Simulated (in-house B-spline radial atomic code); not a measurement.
**RPA and G0W0 on BHandHLYP: No⁺**

Configuration [Rn] 5f14 7s1, highest spin, mean-field start BHandHLYP. Computed with a B-spline radial code for spherical atoms: all electrons, scalar-relativistic (spin-free one-electron X2C), finite nucleus, each spin shell either full or empty, empty states to l = 9 with an (l + 1/2)⁻⁴ tail; G0W0 by contour deformation at full frequency.

Without the two-electron picture change, the correlation of inner shells comes somewhat too large for so heavy an element.

RPA overbinds a lone outer s electron by self-correlation, and G0W0 tends to as well.

Command:
```bash
python run_gw.py task.json out
```
Settings (radii: box in bohr, nucleus in fm):
```
Z                        102
electrons                101
configuration            [Rn] 5f14 7s1
hamiltonian              x2c
method                   bhandhlyp
lmax                     9
rms_radius               5.89892
spin_polarised           True
box_radius               23.78
intervals                69
ion_configuration        [Rn] 5f14
```

Time taken, with all properties: 36 s on 1 thread of Arm Neoverse N1 (shared host).

Energies (hartree):

| term | value |
| --- | --- |
| mean-field total | -36598.40146 |
| Hartree-Fock functional on these orbitals | -36588.82385 |
| direct second order | -11.061 |
| second-order exchange | 2.6563 |
| SOSEX correction | 2.4803 |

(1) What is the RPA correlation energy, and what remains with SOSEX?

Quasi-particle levels (eV):

```csv
level,occupied,mean field,Σx - vxc,Σc,QP weight,G0W0
7s up,yes,-11.169,-0.73,?,?,?
5f down,yes,-16.953,-4.17,1.74,0.873,-19.389
5f up,yes,-16.982,-4.18,1.74,0.872,-19.425
7s down,no,-7.845,2.82,-1.62,0.937,-6.652
```

G0W0 = mean field + (Σx - vxc) + Σc, with Σc (partial-wave tail included) taken at the quasi-particle energy. Only the outer levels were computed. Levels of low weight are left out.

(2) Where does G0W0 put 7s up?

(3) What does it cost to remove one electron (to [Rn] 5f14) by differences of total energies, each species on its own start (correlation terms add to the Hartree-Fock functional)?

## Answers

(1) RPA gives -9.5757 hartree (-2.58 eV per electron); RPA + SOSEX gives -7.0953, and the second-order doubles -8.4042 hartree (no singles). RPA lacks exchange-type terms and so overcorrelates at short range.

(2) At -13.090 eV, with Σc = -1.19 eV and a quasi-particle weight of 0.955. The tabulated removal energy is 12.93 ± 0.04 eV (NIST, tabulated theory); the calculation leaves out spin-orbit coupling, Breit and QED terms, and what these don't explain is the method's own error.

(3) BHandHLYP 12.703 eV, Hartree-Fock functional 11.733 eV, + RPA 12.994 eV, + RPA + SOSEX 12.604 eV, + second order 13.563 eV. Tabulated: 12.93 ± 0.04 eV (NIST, tabulated theory); the calculation leaves out spin-orbit coupling, Breit and QED terms, and what these don't explain is the method's own error.
